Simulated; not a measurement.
Cost and result up the ladder for Co(GeH3)(CO)4 (C₄H₃CoGeO₄) (13 atoms). Charge 0, multiplicity 1. Geometry: r2SCAN-D4/def2-SVP.

```csv
atom,x (Å),y (Å),z (Å)
Co1,0.005,0.599,0.238
Ge2,-0.013,-1.644,-0.653
H3,-1.135,-1.784,-1.696
H4,-0.253,-2.655,0.481
H5,1.337,-1.951,-1.323
C6,0.017,2.248,0.892
O7,0.025,3.313,1.314
C8,-1.646,0.163,0.729
O9,-2.715,-0.112,1.050
C10,0.294,1.018,-1.463
O11,0.483,1.297,-2.563
C12,1.361,-0.042,1.188
O13,2.240,-0.450,1.807
```

The program on 4 threads of AMD EPYC 7R43 on a shared host. Times are rough, and most runs start from the orbitals of an earlier one. PBE0-D4/def2-TZVP serves as the yardstick here, not as an exact answer. Differences are given only for rows in sets of like size (and for xTB, whose basis is part of the method), since another set adds its own error. Binding counts from free atoms at the same level (Co quartet, Ge triplet, H doublet, C triplet, O triplet; other spins of the atoms weren't run), without zero-point energy or a counterpoise term.

Run but left out: BHLYP-D4/def2-TZVP (restricted singlet, unstable in another Hartree–Fock run and untested here); MP2/def2-SVP (restricted singlet, unstable towards broken spin symmetry).

| level | functions | wall time |
| --- | --- | --- |
| PBE-D4/def2-SVP | 190 | 2.5 s |
| LDA (SPW92)/def2-TZVP | 359 | 3.4 s |
| PBE0-D4/def2-SVP | 190 | 4.6 s |
| PBE-D4/def2-TZVP | 359 | 5.5 s |
| r2SCAN-D4/def2-TZVP | 359 | 11 s |
| PBE0-D4/def2-TZVP (with forces) | 359 | 23 s |

(1) Estimate what each level gives for the binding energy per atom (eV).

Answers

(1) 
| level | binding energy per atom (eV) | difference from PBE0-D4/def2-TZVP (eV) |
| --- | --- | --- |
| PBE-D4/def2-SVP | 5.18 | – |
| LDA (SPW92)/def2-TZVP | 5.79 | 1.11 |
| PBE0-D4/def2-SVP | 4.75 | – |
| PBE-D4/def2-TZVP | 5.06 | 0.38 |
| r2SCAN-D4/def2-TZVP | 4.84 | 0.15 |
| PBE0-D4/def2-TZVP (with forces) | 4.69 | 0.00 |
